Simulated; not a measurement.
**Question.** Predict a relaxed structure of (Me2Al-mu-NCS)2 (C6H12Al2N2S2), charge 0, singlet, at PBE-D4/def2-SVP.

**Answer.** 
```xyz
24

Al   -1.239    0.619   -0.531
C    -2.511   -0.566   -1.440
C    -1.431    2.548   -0.234
N    -0.621   -0.250    1.166
C    -1.187   -0.476    2.233
S    -1.912   -0.766    3.600
Al    1.241   -0.620    0.525
C     2.486    0.592    1.436
C     1.462   -2.549    0.250
N     0.616    0.229   -1.178
C     1.177    0.439   -2.252
S     1.895    0.708   -3.628
H    -3.501   -0.560   -0.936
H    -2.681   -0.244   -2.489
H    -2.157   -1.617   -1.467
H    -1.522    3.097   -1.195
H    -2.342    2.779    0.358
H    -0.563    2.974    0.311
H     3.479    0.600    0.936
H     2.112    1.637    1.454
H     2.657    0.280    2.490
H     1.563   -3.087    1.217
H     0.602   -2.995   -0.290
H     2.377   -2.769   -0.340
```
Point group D2h (tolerance 0.1 Å). This is one stationary point.

The PBE-D4/def2-SVP relaxation behind this (24 atoms in its input) needed 18 s of wall time on one NVIDIA H100 GPU, with 2 threads of AMD EPYC 7R13. The host and GPU were shared, so the time is rough. The program was a development build.
